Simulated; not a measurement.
Species: Au2+. Configuration: [Xe] 4f14 5d9 (the NIST ground configuration). All-electron calculation, Dirac Kohn-Sham, BLYP, spin-unpolarised, spherical densities, finite nucleus; open shells fill j = l - 1/2 first; Fermi nuclear charge, rms radius 5.4371 fm. Program: a radial shooting solver on a logarithmic mesh with Libxc functionals.

Normalised radial functions P(r) = r R(r) (large component), r in bohr:

```
   r/bohr * 5s1/2, o 4f7/2 (the largest magnitude, 1.44, reaches the edge; | marks zero, & curves that meet)
  0.00308                             o  *
 0.004076                             o   *
 0.005436                             o   *
  0.00725                             o   *
  0.00967                             o   *
  0.01279                             o  *
  0.01707                             o*
  0.02276                            *o
  0.03036                         *   o
  0.04017                       *     o
  0.05357                       *     |o
  0.07145                           * | o
   0.0953                             |   &
   0.1261                             |       o*
   0.1682                             |      *     o
   0.2243                          *  |                   o
   0.2992                 *           |                        o
   0.3958                    *        |                          o
    0.528                             |     *                 o
   0.7042                             |                o  *
   0.9392                             |         o            *
    1.243                             |   o          *
    1.657                             |o    *
    2.211                             o*
    2.948                             &
    3.901                             &
    5.203                             &
```

5s1/2: eigenvalue -129.51 eV, 4 radial nodes at r = 0.0198, 0.0797, 0.207, 0.479 bohr, <r> = 0.927 bohr, 90 % of the charge inside 1.32 bohr. 4f7/2: eigenvalue -100.69 eV, 0 radial nodes, <r> = 0.502 bohr, 90 % of the charge inside 0.807 bohr.

Time and hardware: the calculation behind this took 0.15 s of wall time on one thread (processor not recorded).
